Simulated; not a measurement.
Values are calculated unless marked as measured or tabulated.
All-electron atom: N2+ in [He] 2s2 3p1 (not the ground configuration). Level of theory: scalar-relativistic Kohn-Sham, exchange-only B88, spin-unpolarised, spherical densities, finite nucleus; Fermi nuclear charge, rms radius 2.5582 fm (a radial shooting solver on a logarithmic mesh with Libxc functionals).

Normalised radial functions P(r) = r R(r), r in bohr:

r            1s       3s
0.01626  0.5126   0.0577
0.0205   0.6273   0.0706
0.02586  0.7618   0.0856
0.03261  0.9161   0.1027
0.04113  1.0883   0.1216
0.05186  1.2733   0.1414
0.06541  1.4615   0.1606
0.08249  1.6378   0.1768
0.104    1.7814   0.1864
0.1312   1.8669   0.1848
0.1654   1.8683   0.1662
0.2086   1.7655   0.1251
0.2631   1.5536   0.0573
0.3318   1.2511  -0.0364
0.4185   0.9024  -0.1477
0.5278   0.5676  -0.2569
0.6656   0.3016  -0.3331
0.8394   0.1299  -0.3372
1.067    0.0410  -0.2304
1.346    0.0096  -0.0178
1.697    0.0015   0.2562
2.14     0.0001   0.5048
2.699    0.0000   0.6366
3.404    0.0000   0.5967
4.293    0.0000   0.4193
5.413    0.0000   0.2158
6.827    0.0000   0.0775
8.61     0.0000   0.0180
10.86    0.0000   0.0025

1s: eigenvalue -439.80 eV, 0 radial nodes, <r> = 0.229 bohr, 90 % of the charge inside 0.410 bohr. 3s (empty): eigenvalue -16.362 eV, 2 radial nodes at r = 0.305, 1.37 bohr, <r> = 3.15 bohr, 90 % of the charge inside 4.59 bohr.

Timing: the calculation behind this took 0.05 s on one thread (processor not recorded).
